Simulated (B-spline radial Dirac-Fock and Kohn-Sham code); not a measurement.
**Electron momentum distribution of Pu⁶³⁺: Compton profiles**

System: Pu⁶³⁺, 1s2 2s2 2p6 3s2 3p6 3d10 4s2 4p1.

Level of theory: the impulse approximation on Dirac-Fock densities; an atomic code on a B-spline grid. pz is in atomic units of momentum; subshell profiles are per electron, for a selection of subshells; open shells are spread over both j values by their weights.

```tsv
pz	J total	J 3s1/2	J 3d5/2	J 4p3/2
0	0.9438	0.0547	0.0236	0.0626
0.47	0.9414	0.0545	0.0236	0.0626
0.64	0.9393	0.0544	0.0236	0.0626
0.87	0.9356	0.0541	0.0236	0.0626
1.2	0.9283	0.0535	0.0236	0.0625
1.6	0.9167	0.0527	0.0236	0.0623
2.2	0.8946	0.0509	0.0236	0.0615
3	0.8583	0.0479	0.0236	0.0592
4	0.8076	0.0433	0.0236	0.0537
5.5	0.7328	0.0352	0.0236	0.0407
7.5	0.6496	0.0244	0.0233	0.0219
10	0.5633	0.0137	0.0224	0.00911
14	0.4251	0.00576	0.0189	0.00692
19	0.2777	0.00444	0.0126	0.00400
26	0.1564	0.00366	0.00561	0.000815
35	0.08101	0.00146	0.00166	0.000529
```

J(0) = 0.9438. The 4s1/2 subshell gives the largest part, 19 %.

Mean momentum ⟨p⟩ by subshell (a.u.): 1s1/2 116, 2s1/2 41.3, 2p1/2 53.5, 2p3/2 42.5, 3s1/2 21.0, 3p1/2 24.8, 3p3/2 21.6, 3d3/2 25.8, 3d5/2 24.9, 4s1/2 13.1, 4p1/2 14.7, 4p3/2 13.5.

Values without a named source are computed, but for edge energies of neutral atoms, which are taken from tables.
